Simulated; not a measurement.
One composition, many first guesses: Al2F4. Multiplicity 1 throughout.

Level of theory: PBE0-D3(BJ)/def2-TZVP, restricted.

```json
[
 {"": "A", "start": "three ligands on one centre, atom Al1", "first stationary point": "minimum", "final structure": "network as at the start; three-dimensional, 5 bonds (1 Al with 2 neighbours, 1 Al with 4 neighbours, 4 F with 1 neighbour)", "point group": "C3v", "ΔE (kcal/mol)": "9.4"},
 {"": "B", "start": "two monomers face to face", "first stationary point": "very flat minimum", "final structure": "three-dimensional, 5 bonds (2 Al with 3 neighbours, 4 F with 1 neighbour) [F][Al]([F])[Al]([F])[F]", "point group": "D2d", "ΔE (kcal/mol)": "0.0"},
 {"": "C", "start": "direct bond, ends staggered", "first stationary point": "very flat minimum", "final structure": "network as at the start; three-dimensional, 5 bonds (2 Al with 3 neighbours, 4 F with 1 neighbour) [F][Al]([F])[Al]([F])[F]", "point group": "D2d", "ΔE (kcal/mol)": "0.0"}
]
```

ΔE is the electronic energy of the final structure above the lowest one found. Bonds are judged by distance (1.2 times the sum of covalent radii, 1.32 for bridging hydrogen, 1.5 where pieces are held stiffly; atoms across a flat four-ring of two O, N, S or halogen bridges, and doubly bridged s-block atoms, are not joined). A few starts can't show that the lowest structure is among them.
